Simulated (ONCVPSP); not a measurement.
## Pseudopotential generation for iridium (Ir): ONCV, BLYP, scalar-relativistic.

Ir, optimised norm-conserving Vanderbilt (ONCV), made with ONCVPSP 4.0.1 (BLYP, scalar-relativistic). Core [Xe] 4f14, reference 5d7 6s0.5 (charge +1.5). Waves: 6s: rc 1.85 bohr, ncon 3, nbas 7, qcut 4.2 1/bohr, 3 projectors, debl 0.9 Ha; p scattering state at 0.27 Ha: rc 1.85 bohr, ncon 5, nbas 9, qcut 4.7 1/bohr, 2 projectors, debl 0.8 Ha; 5d: rc 1.95 bohr, ncon 4, nbas 8, qcut 9.7 1/bohr, 2 projectors, debl 0.5 Ha. Local part: polynomial inside 1.45 bohr (lpopt 2, dvloc0 0 Ha). Core correction: none.

All-electron outer shells of the reference configuration (BLYP, scalar-relativistic, ld1.x):

```tsv
shell	level (eV)	outermost node (bohr)	outermost maximum (bohr)
5p	-67.50	0.54	1.01
5d	-19.65	0.59	1.29
6s	-17.52	1.17	2.30
```

Q: Does this generation succeed?

A: No. ONCVPSP 4.0.1 stopped with "ERROR pspot: first pseudo wave function has node, program will stop": the optimised pseudo-wave of the first projector has a node, so the radial equation cannot be inverted for a potential. It happened in the s channel.

Cost: the ONCVPSP run behind this lasted 0.49 s of wall time on one thread (processor not recorded). Command: `oncvpsp.x < Ir.dat > Ir.out`.
